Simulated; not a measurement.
```yaml
crystal:
  periodic: [false, false, false]
  atoms:
    - {symbol: W, position_ang: [0.060312, -0.070915, 0.179262]}
    - {symbol: C, position_ang: [0.226125, -0.181873, 2.621981]}
    - {symbol: C, position_ang: [1.281139, 0.535860, 3.387768]}
    - {symbol: C, position_ang: [-1.045151, 0.349795, 2.244729]}
    - {symbol: C, position_ang: [-1.729852, -0.645285, 1.494575]}
    - {symbol: C, position_ang: [-0.870505, -1.779783, 1.368155]}
    - {symbol: C, position_ang: [0.332294, -1.484181, 2.076077]}
    - {symbol: H, position_ang: [2.021720, -0.167123, 3.791854]}
    - {symbol: H, position_ang: [0.840696, 1.103511, 4.219601]}
    - {symbol: H, position_ang: [1.803493, 1.240025, 2.720359]}
    - {symbol: H, position_ang: [-1.433703, 1.326930, 2.529116]}
    - {symbol: H, position_ang: [-2.744800, -0.569047, 1.108615]}
    - {symbol: H, position_ang: [-1.104455, -2.718582, 0.868962]}
    - {symbol: H, position_ang: [1.206371, -2.130400, 2.145279]}
    - {symbol: C, position_ang: [0.201078, 0.480512, -2.668176]}
    - {symbol: C, position_ang: [1.456463, 0.738011, -3.419907]}
    - {symbol: C, position_ang: [-0.518817, -0.706689, -2.626350]}
    - {symbol: C, position_ang: [-1.504617, -0.608935, -1.595416]}
    - {symbol: C, position_ang: [-1.524881, 0.747177, -1.115547]}
    - {symbol: C, position_ang: [-0.366926, 1.361164, -1.684010]}
    - {symbol: H, position_ang: [1.430201, 1.708843, -3.939864]}
    - {symbol: H, position_ang: [1.645680, -0.051149, -4.160021]}
    - {symbol: H, position_ang: [2.309824, 0.754049, -2.722126]}
    - {symbol: H, position_ang: [-0.255863, -1.618795, -3.160881]}
    - {symbol: H, position_ang: [-2.269122, -1.358302, -1.387670]}
    - {symbol: H, position_ang: [-2.342086, 1.254302, -0.601683]}
    - {symbol: H, position_ang: [-0.059031, 2.393372, -1.515726]}
    - {symbol: F, position_ang: [1.485583, 1.173419, 0.577273]}
    - {symbol: F, position_ang: [1.468820, -1.075902, -0.736210]}
basis:
  gaussian: {orbitals: def2-TZVP, initial_orbitals: start.molden}
magnetization: {spin_polarized: true, initial_magnetization: 2}
hamiltonian: {xc: pbe0, dispersion: d4}
scf: {omitted_lower_state_checks: [starts]}
output: {orbitals: {seedname: orbitals}}
```

The file start.molden holds the orbitals of an earlier run on this structure, at another level or in another basis.

```sh
$ dft run in.yaml --threads 6 --pin off --events-out ev --progress --plain --max-ram 7833MiB
```

Task: Does this run fit into the memory that it is given?

Result: No. It has 558 basis functions, and the program plans for 11 GiB where 8 GiB are given.

Time and hardware: the PBE0-D4/def2-TZVP single point behind this (29 atoms in its input) lasted 6 s of wall time on 6 threads of Intel Xeon 6975P-C. The host was shared with other jobs. The program was a development build.
